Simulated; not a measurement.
Values are calculated unless marked as measured or tabulated.
Coulomb parameter of the 6d shell of neutral bohrium in the model configuration [Rn] 5f14 6d6 7s1, as a second difference U = [E(n + 0.5) + E(n - 0.5) - 2 E(n)] / (0.5)^2 with all orbitals relaxed. "Bare": the charge of the atom changes with n. "Screened": the 7s shell takes up the change at fixed total charge, which measures U(6d,6d) + U(7s,7s) - 2 U(6d,7s). Level of theory: scalar-relativistic Kohn-Sham, r2SCAN, spin-unpolarised, spherical densities, finite nucleus; meta-GGA in the generalised Kohn-Sham scheme; Fermi nuclear charge, rms radius 5.97 fm (estimated from 0.836 A^(1/3) + 0.57 fm) (a radial shooting solver on a logarithmic mesh with Libxc functionals). Estimate both.

Answer. U(bare) = 7.329 eV, U(screened by 7s) = 0.121 eV, against the Slater integral F0(6d,6d) = 11.004 eV with frozen orbitals. The step up makes a negative ion, whose loosely bound charge lowers the bare value.

Cost: 5 timed runs behind this took 0.13 to 0.14 s of wall time each (median 0.14 s), on one thread (processor not recorded).
